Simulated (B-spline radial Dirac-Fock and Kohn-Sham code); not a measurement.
# Total and shell-resolved photoionisation of Es⁷⁺

System: the Es⁷⁺ ion in the configuration 1s2 2s2 2p6 3s2 3p6 3d10 4s2 4p6 4d10 4f14 5s2 5p6 5d10 5f6 6s2 6p6.

Method: a relativistic central-field model (Hartree-Slater potential of the initial state, Latter tail, multipole expansion of the photon field, Dirac-Fock thresholds). Computed with a radial finite-basis atomic code.

Computed thresholds (eV): K 138513.2, L1 26915.1, L2 25986.8, L3 20505.8, M1 7113.6, M2 6691.5, M3 5394.2, M4 4743.7, M5 4495.4, N1 2012.8, N2 1817.6, N3 1463.8, N4 1156.9, N5 1093.7, N6 687.8, N7 671.0, O1 560.4, O2 478.1, O3 387.5, O4 263.4, O5 249.4, O6 115.2, O7 112.9, P1 166.0, P2 135.8, P3 115.8.

```
photon energy (eV)  total (b)  K (%)  L (%)  M (%)  N (%)  O (%)  P (%)
               145  3.511e+06      –      –      –      –   86.1   13.9
               355     579700      –      –      –      –   81.9   18.1
              1000  2.854e+06      –      –      –   85.1   14.0    0.9
            1486.9  1.790e+06      –      –      –   87.0   12.2    0.8
            2984.4     419200      –      –      –   84.2   14.6    1.2
              3290     336500      –      –      –   83.8   15.0    1.2
           17479.3      22060      –      –   73.9   20.4    5.0    0.8
             22600      26020      –   56.3   32.3    8.9    2.2    0.4
             27500      25420      –   73.2   19.8    5.4    1.4    0.2
             30000      20450      –   73.4   19.6    5.4    1.4    0.2
             36400      12530      –   73.9   19.2    5.3    1.4    0.3
            100000      886.6      –   74.7   18.5    5.1    1.4    0.3
            200000      575.6   75.5   18.3    4.5    1.3    0.3    0.1
```
